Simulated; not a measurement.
Problem. Db XIII, 93 electrons, occupied as [Xe] 4f14 5d10 5f11 6s1 6p3 (not the ground configuration). Method: scalar-relativistic Kohn-Sham, LDA (Slater exchange, Perdew-Wang correlation), spin-polarised, spherical densities, finite nucleus; open shells are filled with parallel spins first (spin-orbit coupling, left out, can overturn this in heavy ions); Fermi nuclear charge, rms radius 5.96 fm (estimated from 0.836 A^(1/3) + 0.57 fm); computed with a radial shooting solver on a logarithmic mesh with Libxc functionals. Some entries of the table are withheld. Estimate them.

| orbital | occ. | eigenvalue (eV) | r(max) (bohr) |
|---|---|---|---|
| 1s up | 1 | -161728.7 | 0.006220 |
| 1s down | 1 | -161728.2 | 0.006220 |
| 2s up | 1 | -32091.95 | 0.03883 |
| 2s down | 1 | -32091.65 | 0.03883 |
| 2p up | 3 | -25212.70 | 0.03477 |
| 2p down | 3 | -25212.35 | 0.03477 |
| 3s up | 1 | -8592.927 | 0.1112 |
| 3s down | 1 | -8592.019 | 0.1112 |
| 3p up | 3 | -6737.316 | 0.1176 |
| 3p down | 3 | -6736.355 | 0.1176 |
| 3d up | 5 | -5448.190 | 0.09688 |
| 3d down | 5 | -5447.359 | 0.09688 |
| 4s up | 1 | -2509.517 | 0.2464 |
| 4s down | 1 | -2508.676 | 0.2464 |
| 4p up | 3 | -1906.724 | 0.2704 |
| 4p down | 3 | -1905.888 | 0.2704 |
| 4d up | 5 | -1415.692 | 0.2728 |
| 4d down | 5 | -1414.786 | 0.2728 |
| 4f up | 7 | -935.4546 | 0.2312 |
| 4f down | 7 | -934.3806 | 0.2313 |
| 5s up | 1 | -761.6516 | 0.4954 |
| 5s down | 1 | -759.0828 | 0.4952 |
| 5p up | 3 | -563.3799 | 0.5591 |
| 5p down | 3 | -560.3502 | 0.5587 |
| 5d up | 5 | -388.7406 | 0.6176 |
| 5d down | 5 | -385.1796 | 0.6167 |
| 6s up | 1 | -276.8990 | 0.9867 |
| 6s down | 0 | -271.1660 | 0.9834 |
| 5f up | 7 | -225.1486 | 0.7020 |
| 5f down | 4 | -220.7241 | 0.6983 |
| 6p up | 3 | -218.2457 | (1) |
| 6p down | 0 | -212.4622 | (2) |

Solution. 
(1) 6p up r(max) (bohr): 1.150
(2) 6p down r(max) (bohr): 1.149

Timing: the run behind this took 0.31 s on one thread (processor not recorded).
